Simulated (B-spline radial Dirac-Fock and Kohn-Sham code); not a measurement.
Level of theory: Dirac-Hartree-Slater photoionisation with all multipoles and Dirac-Fock thresholds; an atomic code on a B-spline grid. Kinetic energies are from the vacuum level. Open shells are spread statistically over j, without multiplet splitting. Without correlation, outer binding energies are uncertain by a few eV, most for open f shells.

Q: A free atom or ion in its tabulated ground configuration is ionised with 6890 eV photons and gives these photoelectron lines. Identify it and assign the lines.

| kinetic energy (eV) | relative cross section |
| --- | --- |
| 4715.8 | 47.0 |
| 4925.6 | 56.3 |
| 5105.2 | 100.0 |
| 5460.3 | 48.2 |
| 5498.6 | 65.3 |
| 6412.7 | 12.0 |
| 6497.0 | 12.5 |
| 6537.2 | 21.7 |
| 6676.8 | 9.0 |
| 6684.1 | 12.1 |
| 6799.8 | 2.1 |
| 6826.0 | 1.8 |
| 6831.6 | 3.1 |
| 6848.4 | 0.38 |
| 6849.5 | 0.47 |

A: Ho³⁺, [Xe] 4f10. Binding energies are hν less the kinetic energy: 3s 2174.2 eV, 3p1/2 1964.4 eV, 3p3/2 1784.8 eV, 3d3/2 1429.7 eV, 3d5/2 1391.4 eV, 4s 477.3 eV, 4p1/2 393.0 eV, 4p3/2 352.8 eV, 4d3/2 213.2 eV, 4d5/2 205.9 eV, 5s 90.15 eV, 5p1/2 64.01 eV, 5p3/2 58.44 eV, 4f5/2 41.59 eV, 4f7/2 40.48 eV.

Q: A free atom or ion in its tabulated ground configuration is ionised with 7520 eV photons and gives these photoelectron lines. Identify it and assign the lines.

| kinetic energy (eV) | relative cross section |
| --- | --- |
| 910.2 | 53.8 |
| 1645.2 | 77.4 |
| 2002.1 | 100.0 |
| 4901.4 | 4.6 |
| 5131.4 | 6.0 |
| 5693.4 | 15.7 |
| 6049.2 | 15.5 |
| 6144.4 | 20.1 |
| 6613.4 | 6.4 |
| 6640.1 | 7.6 |
| 6807.6 | 1.5 |
| 6908.1 | 1.8 |
| 7059.9 | 4.3 |
| 7207.6 | 3.6 |
| 7229.9 | 4.5 |
| 7375.6 | 0.38 |
| 7402.3 | 1.1 |
| 7406.3 | 1.3 |
| 7406.7 | 0.81 |
| 7446.1 | 0.048 |
| 7448.4 | 0.061 |

A: Bh⁶⁺, [Rn] 5f14 6d1. Binding energies are hν less the kinetic energy: 3p3/2 6609.8 eV, 3d3/2 5874.8 eV, 3d5/2 5517.9 eV, 4s 2618.6 eV, 4p1/2 2388.6 eV, 4p3/2 1826.6 eV, 4d3/2 1470.8 eV, 4d5/2 1375.6 eV, 4f5/2 906.6 eV, 4f7/2 879.9 eV, 5s 712.4 eV, 5p1/2 611.9 eV, 5p3/2 460.1 eV, 5d3/2 312.4 eV, 5d5/2 290.1 eV, 6p1/2 144.4 eV, 5f5/2 117.7 eV, 5f7/2 113.7 eV, 6p3/2 113.3 eV, 6d3/2 73.93 eV, 6d5/2 71.60 eV.

Q: A free atom or ion in its tabulated ground configuration is ionised with Ga Kα (9251.7 eV) photons and gives these photoelectron lines. Identify it and assign the lines.

| kinetic energy (eV) | relative cross section |
| --- | --- |
| 4834.4 | 39.7 |
| 5152.9 | 55.3 |
| 5738.0 | 100.0 |
| 6250.6 | 66.4 |
| 6371.7 | 86.0 |
| 8109.0 | 11.6 |
| 8249.0 | 14.1 |
| 8396.3 | 24.3 |
| 8623.2 | 13.9 |
| 8650.6 | 17.9 |
| 8948.8 | 2.0 |
| 8955.1 | 2.4 |
| 8957.7 | 2.7 |
| 9009.5 | 3.0 |
| 9039.5 | 5.0 |
| 9117.4 | 2.2 |
| 9121.5 | 2.8 |

A: At⁷⁺, [Xe] 4f14 5d10. Binding energies are hν less the kinetic energy: 3s 4417.3 eV, 3p1/2 4098.8 eV, 3p3/2 3513.7 eV, 3d3/2 3001.1 eV, 3d5/2 2880.0 eV, 4s 1142.7 eV, 4p1/2 1002.7 eV, 4p3/2 855.4 eV, 4d3/2 628.5 eV, 4d5/2 601.1 eV, 4f5/2 302.9 eV, 4f7/2 296.6 eV, 5s 294.0 eV, 5p1/2 242.2 eV, 5p3/2 212.2 eV, 5d3/2 134.3 eV, 5d5/2 130.2 eV.

Q: A free atom or ion in its tabulated ground configuration is ionised with 3050 eV photons and gives these photoelectron lines. Identify it and assign the lines.

```csv
kinetic energy (eV),relative cross section
2239.7,48.3
2350.2,53.2
2378.4,100.0
2572.9,39.2
2578.3,55.9
2831.1,10.3
2870.2,9.7
2875.4,18.2
2930.7,1.8
2931.5,2.5
```

A: Pd⁷⁺, [Kr] 4d3. Binding energies are hν less the kinetic energy: 3s 810.3 eV, 3p1/2 699.8 eV, 3p3/2 671.6 eV, 3d3/2 477.1 eV, 3d5/2 471.7 eV, 4s 218.9 eV, 4p1/2 179.8 eV, 4p3/2 174.6 eV, 4d3/2 119.3 eV, 4d5/2 118.5 eV.

Q: A free atom or ion in its tabulated ground configuration is ionised with 4000 eV photons and gives these photoelectron lines. Identify it and assign the lines.

```
kinetic energy (eV)  relative cross section
             2975.6                   100.0
             3103.4                    45.6
             3115.6                    86.1
             3751.3                    16.8
             3793.5                     6.7
             3795.4                    12.7
             3850.0                   0.066
             3850.2                   0.096
```

A: Fe⁷⁺, [Ar] 3d1. Binding energies are hν less the kinetic energy: 2s 1024.4 eV, 2p1/2 896.6 eV, 2p3/2 884.4 eV, 3s 248.7 eV, 3p1/2 206.5 eV, 3p3/2 204.6 eV, 3d3/2 150.0 eV, 3d5/2 149.8 eV.

Values without a named source are computed, but for edge energies of neutral atoms, which are taken from tables.
